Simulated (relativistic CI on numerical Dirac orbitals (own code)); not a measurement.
Og⁷⁶⁺: q coefficients and field-shift factors

Calculated at this level of theory: Dirac-Coulomb-Breit CI, orbitals from a KLI potential per configuration, derivatives by finite differences, unscaled Slater integrals, QED left out (own radial code, finite nucleus).

CI space (outside the closed core [Ar] 3d10): 4s²4p⁶4d⁶, 4s²4p⁶4d⁵4f, 4s²4p⁴4d⁸, 4s4p⁶4d⁷, 4s²4p⁶4d⁵5s, 4p⁶4d⁸, 4s²4p⁶4d⁴5s², 4s4p⁶4d⁶5s. Levels of other configurations are missing.

With x = (α/α₀)² − 1 an excitation energy changes as ω = ω₀ + qx; K = 2q/ω₀ is the relative enhancement. Terms are leading LS components, so labels can repeat. The field-shift factor is F = δν/δ⟨r²⟩ for the transition from the lowest level.

Lowest level 4s²4p⁶4d⁶ ³F4.

```
        Level  ω₀ (cm⁻¹)   q (cm⁻¹)  F (GHz/fm²)
4s²4p⁶4d⁶ ³P2      49190       7031        -8.44
4s²4p⁶4d⁶ ³P0     175510      18660         17.1
4s²4p⁶4d⁶ ⁵D3    1578220  1.716e+06          786
4s²4p⁶4d⁶ ⁵D4    1579842  1.709e+06          790
4s²4p⁶4d⁶ ⁵D1    1607504  1.718e+06          790
4s²4p⁶4d⁶ ³G5    1632887  1.703e+06          794
4s²4p⁶4d⁶ ³H6    1635936  1.698e+06          800
4s²4p⁶4d⁶ ³F2    1674047  1.714e+06          780
4s²4p⁶4d⁶ ³D3    1686543  1.711e+06          794
4s²4p⁶4d⁶ ³P0    1733089  1.713e+06          795
4s²4p⁶4d⁶ ³P1    1775686  1.723e+06          797
4s²4p⁶4d⁶ ¹G4    1777373  1.713e+06          806
4s²4p⁶4d⁶ ³F3    1782795  1.715e+06          801
```

At this charge energies of transitions that change n are usually good to better than 1 %, and those within a shell (Δn = 0) to a few per cent.

(1) Which transition from the lowest level has the largest |K|?

## Answers

(1) 4s²4p⁶4d⁶ ⁵D3 at 1578220 cm⁻¹, K = 2.17.
